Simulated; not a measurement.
Input (MP2/def2-TZVP):

Input:
```yaml
crystal:
  periodic: [false, false, false]
  atoms:
    - {symbol: Ru, position_ang: [0.00000000, 0.00000000, 0.00000000]}
    - {symbol: F, position_ang: [0.00000000, 0.00000000, 1.86528623]}
    - {symbol: F, position_ang: [-0.00000000, -0.00000000, -1.86528623]}
basis:
  gaussian:
    orbitals: def2-TZVP
magnetization: {spin_polarized: true, initial_magnetization: 2}
correlation: {method: mp2, electrons: outside_noble_gas}
relax: {f_tol: 0.003, max_steps: 100}
```

Output:

```
Functional definition: HF
these checks for a lower state are left out or cut short: cluster_reference
integrals: 0.06 GiB planned
848 factors; integrals over basis functions are off by at most 5.4e-4 eV
mean field: 0.29 GiB planned
mean field evaluation 1: about -7973.6137 eV, gradient 2.5e1 eV
mean field evaluation 2: about -7973.6167 eV, gradient 2.5e1 eV
mean field evaluation 4: about -7975.6011 eV, gradient 3.2e0 eV
mean field evaluation 8: about -7975.6750 eV, gradient 2.4e-1 eV
mean field evaluation 16: about -7976.0227 eV, gradient 2.1e0 eV
mean field evaluation 32: about -7976.1088 eV, gradient 2.2e-6 eV
mean field evaluation 64: about -7975.2830 eV, gradient 7.5e-1 eV
mean field evaluation 96: about -7976.1819 eV, gradient 6.9e-1 eV
mean field evaluation 128: about -7976.2899 eV, gradient 9.1e-1 eV
mean field evaluation 160: about -7975.9168 eV, gradient 2.9e-5 eV
mean field evaluation 192: about -7975.4682 eV, gradient 1.9e-1 eV
mean field evaluation 224: about -7975.6760 eV, gradient 1.9e-4 eV
mean field -7976.29876587 eV, -293.1235731163 hartree, gradient 1.2e-6 eV, S^2 2.899668; 24 other end points of the search recorded, 0 dependent functions left out
6 core orbitals not correlated
reference -7976.29876587 eV, -293.1235731163 hartree; 12, 10 occupied and 84, 86 virtual orbitals, 848 factors
densities: 0.30 GiB planned
second order -18.38767939 eV of doubles, -0.00000000 eV of singles
the calculation of the forces begins
relax step   1: F+E_penalty+E_count = -7994.68644526 eV  Δ(F+E_penalty+E_count) = +0.000e0 eV  max|allowed force component| = 4.665e-2 eV/Å  Δτ_max = 0.0000 Å  (1230 SCF iters, accepted)
these checks for a lower state are left out or cut short: starts, cluster_reference, orbital_swaps, neighbouring_geometries, increment
integrals: 0.06 GiB planned
848 factors; integrals over basis functions are off by at most 5.4e-4 eV
mean field: 0.29 GiB planned
mean field -7976.29753758 eV, -293.1235279772 hartree, gradient 7.7e-6 eV, S^2 2.899161; 0 other end points of the search recorded, 0 dependent functions left out
6 core orbitals not correlated
reference -7976.29753758 eV, -293.1235279772 hartree; 12, 10 occupied and 84, 86 virtual orbitals, 848 factors
densities: 0.30 GiB planned
second order -18.38898416 eV of doubles, -0.00000000 eV of singles
the calculation of the forces begins
mean field evaluation 256: about -7976.2942 eV, gradient 1.9e-2 eV
relax step   2: F+E_penalty+E_count = -7994.68652174 eV  Δ(F+E_penalty+E_count) = -7.647e-5 eV  max|allowed force component| = 9.688e-3 eV/Å  Δτ_max = 0.0014 Å  (59 SCF iters, accepted)
these checks for a lower state are left out or cut short: starts, cluster_reference, orbital_swaps, neighbouring_geometries, increment
integrals: 0.06 GiB planned
848 factors; integrals over basis functions are off by at most 5.5e-4 eV
mean field: 0.29 GiB planned
mean field -7976.29719922 eV, -293.1235155430 hartree, gradient 7.6e-6 eV, S^2 2.899029; 0 other end points of the search recorded, 0 dependent functions left out
6 core orbitals not correlated
reference -7976.29719922 eV, -293.1235155430 hartree; 12, 10 occupied and 84, 86 virtual orbitals, 848 factors
densities: 0.30 GiB planned
second order -18.38932542 eV of doubles, -0.00000000 eV of singles
the calculation of the forces begins
relax step   3: F+E_penalty+E_count = -7994.68652464 eV  Δ(F+E_penalty+E_count) = -2.907e-6 eV  max|allowed force component| = 2.418e-5 eV/Å  Δτ_max = 0.0004 Å  (48 SCF iters, accepted)
these checks for a lower state are left out or cut short: cluster_reference
integrals: 0.06 GiB planned
848 factors; integrals over basis functions are off by at most 5.5e-4 eV
mean field: 0.29 GiB planned
mean field evaluation 288: about -7976.0757 eV, gradient 1.4e0 eV
mean field evaluation 320: about -7976.1491 eV, gradient 7.6e-1 eV
mean field evaluation 352: about -7976.1799 eV, gradient 6.9e-1 eV
mean field evaluation 384: about -7976.2398 eV, gradient 8.0e-1 eV
mean field evaluation 416: about -7975.9143 eV, gradient 1.4e-2 eV
mean field evaluation 448: about -7975.9064 eV, gradient 8.2e-2 eV
mean field evaluation 480: about -7975.6768 eV, gradient 2.9e-3 eV
mean field -7976.29719922 eV, -293.1235155430 hartree, gradient 7.6e-6 eV, S^2 2.899029; 25 other end points of the search recorded, 0 dependent functions left out
6 core orbitals not correlated
reference -7976.29719922 eV, -293.1235155430 hartree; 12, 10 occupied and 84, 86 virtual orbitals, 848 factors
densities: 0.30 GiB planned
second order -18.38932542 eV of doubles, -0.00000000 eV of singles
the calculation of the forces begins
Total energy: -7994.68652464 eV, -293.7993107875 hartree
Atom 0 at    -0.000000    -0.000000    -0.000000 Å, force     0.000000     0.000000    -0.000000 eV/Å
Atom 1 at     0.000000     0.000000     1.863576 Å, force    -0.000000     0.000000     0.000024 eV/Å
Atom 2 at     0.000000     0.000000    -1.863576 Å, force    -0.000000    -0.000000    -0.000024 eV/Å
Dipole moment:     0.000000    -0.000000     0.000000 e Å
Checks for a lower state left out: cluster_reference
```

The determinant is spin-contaminated: <S^2> is 2.90 against 2.00 for a pure state.
